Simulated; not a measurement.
A geometry optimisation was started from the structure below. TiCl2(OH)2, start shape: tetrahedral.

```xyz
7

Ti     0.1768     0.0000     0.4326
Cl     0.1768     0.0000     3.1620
Cl     2.7500     0.0000    -0.4771
O     -0.9330     1.9223    -0.3521
H     -0.6187     2.2570    -1.2066
O     -0.9330    -1.9223    -0.3521
H     -0.6187    -2.2570    -1.2066
```
Charge 0, spin multiplicity 1.

Method: PBE0/def2-TZVP, restricted as run.

After 15 energy evaluations the energy has fallen by 7.27 eV and the intended bonds are there, in a shape that is tetrahedral. The end point (Cs): first-order saddle, 183i cm⁻¹. The lowest imaginary mode moves mainly H7, H5. The symmetry of the start probably held the run here.
Displaced along the imaginary mode, the structure relaxes by a further 0.034 eV and now the bonds are those of the previous point, in a shape that is tetrahedral (now against before: sorted bond angles differing by up to 17°; H–O–Ti–O torsions 0/180° against 31°). The end point (Cs): minimum.

Final geometry:
```xyz
7

Ti     0.2666     0.0515     0.2442
Cl     0.0097    -0.1637     2.4189
Cl     2.4103    -0.0463    -0.2419
O     -0.4138     1.5902    -0.3018
H     -1.1097     1.8237    -0.9197
O     -0.5700    -1.2658    -0.5687
H     -0.5930    -2.2215    -0.6308
```

Bonds are judged by distance (1.2 times the sum of covalent radii, 1.32 for bridging hydrogen, 1.5 where pieces are held stiffly; atoms across a flat four-ring of two O, N, S or halogen bridges, and doubly bridged s-block atoms, are not joined).
